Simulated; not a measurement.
`BC([SiH3])Cl` and `BC([SiH3])Br` differ in one element.

PBE0-D4/def2-TZVP geometries, multiplicity 1.

Scalar relativity is left out up to krypton.

```json
{"property": "HOMO energy (B3LYP/def2-TZVPP) / eV", "`BC([SiH3])Cl`": "-7.80"}
{"property": "size of the dipole moment (PBE/def2-TZVPP) / D", "`BC([SiH3])Cl`": "1.44"}
{"property": "size of the dipole moment (B3LYP/def2-TZVPP) / D", "`BC([SiH3])Cl`": "1.52"}
{"property": "size of the dipole moment (ωB97M-V/def2-TZVPP) / D", "`BC([SiH3])Cl`": "1.52"}
{"property": "HOMO energy (PBE0/def2-TZVPP) / eV", "`BC([SiH3])Cl`": "-8.04"}
{"property": "LUMO energy (PBE/def2-TZVPP) / eV", "`BC([SiH3])Cl`": "-2.76"}
```

Give the same properties after the change, and the shifts. (Best estimate.)

Computed: 
```
                                          property  `BC([SiH3])Br`  shift
               HOMO energy (B3LYP/def2-TZVPP) / eV           -7.52   0.28
    size of the dipole moment (PBE/def2-TZVPP) / D            1.37  -0.07
  size of the dipole moment (B3LYP/def2-TZVPP) / D            1.46  -0.06
size of the dipole moment (ωB97M-V/def2-TZVPP) / D            1.46  -0.06
                HOMO energy (PBE0/def2-TZVPP) / eV           -7.76   0.28
                 LUMO energy (PBE/def2-TZVPP) / eV           -2.84  -0.08
```

With PBE0 the HOMO rises by 0.28 eV and the LUMO falls by 0.08 eV, so the gap narrows by about 0.36 eV. PBE moves the HOMO by 0.21 eV and ωB97M-V by 0.30 eV. Dipoles are sizes alone; their direction can turn.

B3LYP here is the variant with VWN-RPA as its local correlation; programs differ in this.

Spin–orbit coupling is left out; it splits and shifts lone-pair levels of the heavy atoms by tenths of an eV.

Positive LUMOs are unbound, so they and the gaps depend on the basis.

Wall-clock times of runs on species here (10 atoms): PBE0-D4/def2-TZVPP single point (2 runs), 3.2 to 7.5 s each on 2 to 4 threads; B97M-V/def2-TZVPP single point, 19 s on 2 threads; wB97M-V/def2-TZVPP single point (2 runs), 12 to 25 s each on 2 to 4 threads; PBE0-D4/def2-TZVP relaxation (2 runs), 27 to 69 s each on 2 to 4 threads; PBE0-D4/def2-TZVP vibrational analysis, 4.4 min on 2 threads. They ran on Arm Neoverse V1 or Intel Xeon Platinum 8259CL. The hosts were shared, so the times are rough. The program was a development build.
